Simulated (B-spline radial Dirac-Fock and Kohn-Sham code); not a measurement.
## Photoemission from Sg⁵⁺ at 8820 eV, detector at θ = 45°, φ = 0°

System: the Sg⁵⁺ ion, configuration [Rn] 5f14 6d1 (predicted ground configuration). Level of theory: Dirac-Hartree-Slater photoionisation with a Latter tail; cross sections with all multipoles, angular parameters from the dipole term and its interference with E2; a radial B-spline solver. Thresholds are orbital energies of the model. For linearly polarised light dσ/dΩ = σ/(4π) [1 + β P₂(cos θ) + (δ + γ cos²θ) sin θ cos φ], with θ from the polarisation vector and φ the angle between the beam and the projection of the electron momentum on the plane normal to the polarisation. The dipole factor is 1 + βP₂ and the non-dipole term is the rest of the bracket. Open shells are filled statistically over j.

```tsv
subshell	threshold (eV)	σ (kb)	β	γ	δ	dipole factor	non-dipole term	dσ/dΩ (kb/sr)
3s	8757.9	6.27	1.33	2.53	0.024	1.333	+0.910	1.12
3p1/2	8322.3	9.21	0.83	0.91	0.271	1.208	+0.512	1.26
3p3/2	6397.7	26.7	1.27	0.07	0.022	1.318	+0.040	2.88
3d3/2	5703.5	32.4	1.10	-0.13	0.092	1.274	+0.017	3.33
3d5/2	5351.3	40.9	1.22	0.11	0.081	1.305	+0.095	4.56
4s	2472.2	2.41	1.53	0.63	-0.012	1.382	+0.215	0.306
4p1/2	2261.4	3.25	1.66	0.08	-0.024	1.415	+0.011	0.368
4p3/2	1722.8	7.50	1.64	-0.05	0.018	1.410	-0.004	0.839
4d3/2	1389.2	6.75	1.42	0.47	0.098	1.355	+0.234	0.854
4d5/2	1296.8	8.58	1.35	0.66	0.086	1.338	+0.294	1.11
4f5/2	856.3	2.27	0.99	1.32	0.281	1.248	+0.666	0.346
4f7/2	829.6	2.69	0.94	1.36	0.288	1.235	+0.686	0.412
5s	649.2	0.757	1.56	0.41	-0.013	1.390	+0.135	0.0919
5p1/2	557.6	0.957	1.71	0.03	-0.023	1.428	-0.006	0.108
5p3/2	409.7	2.04	1.69	-0.01	0.020	1.423	+0.011	0.232
5d3/2	274.7	1.54	1.46	0.57	0.093	1.366	+0.268	0.201
5d5/2	253.0	1.93	1.36	0.75	0.084	1.340	+0.324	0.256
5f5/2	97.57	0.375	0.99	1.34	0.272	1.247	+0.667	0.0570
5f7/2	93.55	0.437	0.93	1.38	0.280	1.233	+0.687	0.0667
6s	153.8	0.173	1.57	0.36	-0.014	1.392	+0.117	0.0208
6p1/2	123.1	0.193	1.72	0.02	-0.022	1.431	-0.007	0.0219
6p3/2	95.07	0.368	1.70	0.00	0.021	1.425	+0.015	0.0422
6d3/2	59.08	0.0187	1.47	0.59	0.092	1.368	+0.275	0.00244
6d5/2	56.48	0.0229	1.36	0.77	0.083	1.340	+0.329	0.00304
```

Values without a named source are computed, but for edge energies of neutral atoms, which are taken from tables.
